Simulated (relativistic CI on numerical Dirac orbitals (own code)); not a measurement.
Line list: Electric-dipole lines, Db⁶⁴⁺

These numbers are calculated, not measured: Dirac-Coulomb-Breit CI, KLI orbitals optimised for each configuration, QED by a radiative potential, unscaled Slater integrals (own radial code, finite nucleus).

Configuration list (outside the closed core [Ar] 3d10): 4s2.4p6.4d5, 4s2.4p6.4d4.4f, 4s2.4p5.4d6, 4s2.4p5.4d5.4f, 4s.4p6.4d6, 4s.4p6.4d5.4f, 4s2.4p6.4d3.4f.5s, 4s2.4p6.4d4.5s, 4s2.4p6.4d4.5p, 4s2.4p6.4d4.5d, 4s2.4p5.4d5.5s, 4s2.4p6.4d4.5f, 4s2.4p6.4d3.5s.5p, 4p6.4d6.4f, 4s2.4p6.4d4.5g, 4s.4p6.4d4.4f.5s, 4s2.4p6.4d4.6s, 4p6.4d7, 4p5.4d8, 4p5.4d7.4f, 4s2.4p6.4d3.5s2, 4s2.4p6.4d2.4f.5s2, 4s2.4p5.4d3.4f.5s2, 4s.4p6.4d3.4f.5s2. Double excitations out of closed p, d and f shells are left out; levels of such configurations are missing from the list, as are those of other unlisted configurations, and high levels can miss mixing partners. These lack a partner that the ground configuration has and come out too high: 4s2.4p5.4d5.5s.

```
λ vac (Å)                     Lower                          Upper   A (s⁻¹)        gf  Branching (%)
   24.428    4s2.4p6.4d5 2D_5/2 [1]    4s2.4p6.4d4.4f 2D°_5/2 [88]  1.16e+13  6.24e+00          100.0
   24.501    4s2.4p6.4d5 2D_5/2 [1]    4s2.4p6.4d4.4f 2P°_3/2 [87]  8.91e+12  3.21e+00           99.5
   24.515    4s2.4p6.4d5 2G_9/2 [6]   4s2.4p6.4d4.4f 2G°_9/2 [257]  2.67e+12  2.40e+00           32.2
   24.537    4s2.4p6.4d5 6S_5/2 [2]   4s2.4p6.4d4.4f 4P°_3/2 [222]  5.48e+12  1.98e+00           71.6
   24.566    4s2.4p6.4d5 4G_7/2 [3]   4s2.4p6.4d4.4f 2F°_7/2 [238]  2.29e+12  1.66e+00           30.4
   24.572    4s2.4p6.4d5 4G_7/2 [3]   4s2.4p6.4d4.4f 2H°_9/2 [237]  1.17e+12  1.06e+00           16.1
   24.589    4s2.4p6.4d5 4G_7/2 [3]   4s2.4p6.4d4.4f 2D°_5/2 [236]  7.45e+12  4.05e+00           81.8
   24.607   4s2.4p6.4d5 6S_5/2 [11]   4s2.4p6.4d4.4f 6P°_3/2 [393]  8.35e+12  3.03e+00           81.6
   24.660    4s2.4p6.4d5 6S_5/2 [2]   4s2.4p6.4d4.4f 6P°_5/2 [218]  7.51e+12  4.11e+00           83.0
   24.662   4s2.4p6.4d5 2H_11/2 [4]  4s2.4p6.4d4.4f 2H°_11/2 [235]  6.04e+12  6.61e+00           66.1
   24.701    4s2.4p6.4d5 2D_5/2 [1]    4s2.4p6.4d4.4f 2F°_7/2 [85]  1.11e+12  8.09e-01           83.0
   24.761    4s2.4p6.4d5 6S_5/2 [2]   4s2.4p6.4d4.4f 6P°_7/2 [213]  2.98e+12  2.19e+00           40.0
   24.783    4s2.4p6.4d5 2F_7/2 [8]   4s2.4p6.4d4.4f 2G°_9/2 [257]  4.86e+12  4.48e+00           58.6
   24.798   4s2.4p6.4d5 2D_3/2 [10]   4s2.4p6.4d4.4f 2F°_5/2 [280]  6.92e+12  3.83e+00           89.6
   24.803    4s2.4p6.4d5 2D_5/2 [1]    4s2.4p6.4d4.4f 2F°_7/2 [82]  7.03e+12  5.19e+00           99.2
   24.804    4s2.4p6.4d5 2G_9/2 [6]   4s2.4p6.4d4.4f 2F°_7/2 [238]  2.43e+12  1.79e+00           32.2
   24.810    4s2.4p6.4d5 2G_9/2 [6]   4s2.4p6.4d4.4f 2H°_9/2 [237]  4.16e+12  3.84e+00           57.0
   24.853   4s2.4p6.4d5 4D_7/2 [12]   4s2.4p6.4d4.4f 4D°_7/2 [398]  3.83e+12  2.83e+00           41.7
   24.854    4s2.4p6.4d5 2G_9/2 [6]  4s2.4p6.4d4.4f 2H°_11/2 [235]  3.06e+12  3.40e+00           33.4
   24.860   4s2.4p6.4d5 4D_7/2 [12]   4s2.4p6.4d4.4f 4F°_5/2 [395]  3.75e+12  2.09e+00           52.7
   24.935   4s2.4p6.4d5 4G_9/2 [14]   4s2.4p6.4d4.4f 4D°_7/2 [398]  2.92e+12  2.17e+00           31.8
   24.938   4s2.4p6.4d5 4G_9/2 [14]   4s2.4p6.4d4.4f 4G°_9/2 [397]  4.63e+12  4.32e+00           57.5
   24.939    4s2.4p6.4d5 4D_3/2 [5]   4s2.4p6.4d4.4f 4F°_5/2 [225]  5.38e+12  3.01e+00           84.8
   25.026   4s2.4p6.4d5 2H_11/2 [4]  4s2.4p6.4d4.4f 2I°_13/2 [219]  6.73e+12  8.84e+00           99.7
   25.038  4s2.4p6.4d5 4G_11/2 [13]  4s2.4p6.4d4.4f 4G°_11/2 [389]  2.70e+12  3.04e+00           42.9
   25.075    4s2.4p6.4d5 4G_7/2 [3]   4s2.4p6.4d4.4f 2G°_9/2 [215]  4.49e+12  4.24e+00           66.0
   25.079    4s2.4p6.4d5 2F_7/2 [8]   4s2.4p6.4d4.4f 2F°_7/2 [238]  2.49e+12  1.88e+00           32.9
   25.080  4s2.4p6.4d5 4G_11/2 [13]  4s2.4p6.4d4.4f 4H°_13/2 [386]  4.32e+12  5.70e+00           57.7
   25.120   4s2.4p6.4d5 2H_11/2 [4]  4s2.4p6.4d4.4f 2H°_11/2 [216]  2.55e+12  2.89e+00           45.3
   25.124   4s2.4p6.4d5 2H_11/2 [4]   4s2.4p6.4d4.4f 2G°_9/2 [215]  2.22e+12  2.10e+00           32.6
   25.132    4s2.4p6.4d5 4G_7/2 [3]   4s2.4p6.4d4.4f 6P°_7/2 [213]  2.82e+12  2.14e+00           37.9
   25.164   4s2.4p6.4d5 2D_3/2 [10]   4s2.4p6.4d4.4f 2D°_3/2 [270]  4.57e+12  1.74e+00           91.2
   25.217    4s2.4p6.4d5 2D_5/2 [7]   4s2.4p6.4d4.4f 2F°_7/2 [226]  3.32e+12  2.53e+00           50.7
   25.265  4s2.4p6.4d5 2I_13/2 [15]  4s2.4p6.4d4.4f 4H°_13/2 [386]  3.16e+12  4.23e+00           42.2
   25.299  4s2.4p6.4d5 2I_13/2 [15]  4s2.4p6.4d4.4f 2K°_15/2 [385]  6.05e+12  9.29e+00          100.0
   25.318    4s2.4p6.4d5 2G_9/2 [6]  4s2.4p6.4d4.4f 2H°_11/2 [216]  3.05e+12  3.52e+00           54.3
   25.337    4s2.4p6.4d5 2F_7/2 [8]   4s2.4p6.4d4.4f 2F°_7/2 [226]  2.01e+12  1.55e+00           30.7
   25.839   4s2.4p6.4d5 6S_5/2 [11]   4s2.4p6.4d4.4f 4P°_5/2 [347]  3.24e+12  1.94e+00           68.3
   26.178   4s2.4p6.4d5 4G_9/2 [14]  4s2.4p6.4d4.4f 2H°_11/2 [349]  1.83e+12  2.26e+00           46.4
   26.440    4s2.4p6.4d5 6S_5/2 [2]   4s2.4p6.4d4.4f 4D°_7/2 [162]  1.47e+12  1.23e+00           59.4
   26.542  4s2.4p6.4d5 2I_13/2 [15]  4s2.4p6.4d4.4f 2I°_13/2 [344]  1.39e+12  2.05e+00           60.6
   26.711   4s2.4p6.4d5 2H_11/2 [4]   4s2.4p6.4d4.4f 2G°_9/2 [165]  1.27e+12  1.36e+00           55.2
   28.106  4s2.4p6.4d5 2I_13/2 [15]     4s2.4p5.4d6 2H°_11/2 [317]  1.92e+12  2.72e+00           74.4
   28.277  4s2.4p6.4d5 4G_11/2 [13]      4s2.4p5.4d6 2H°_9/2 [310]  1.54e+12  1.85e+00           63.8
   30.307    4s2.4p6.4d5 4G_7/2 [3]      4s2.4p5.4d6 2G°_9/2 [100]  7.21e+11  9.93e-01           92.6
```

Terms are leading LS components. Brackets give the number of a level in order of energy, since labels repeat. The list gives strong lines, with weight on those to low levels, without lines whose two gauges differ by over a factor of 2.5, among the lowest 400 of 10805 levels, so that lines to higher ones, which can be the strongest, are missing. Levels whose partners in the same complex of configurations lie outside the list can be far off, and so can their lines. Rates are taken at the computed energies, electric ones in the length gauge.

At this charge energies of transitions that change n are usually good to better than 1 %, and those within a shell (Δn = 0) to a few per cent.

LS names give the leading component of a level, which can be under half, so a name can repeat, a term be missing and a line seem to break the LS rules.

Cost: the run behind this needed 22 s (wall time) on one thread of Arm Neoverse N1. The host was shared with other jobs, which can slow a run.
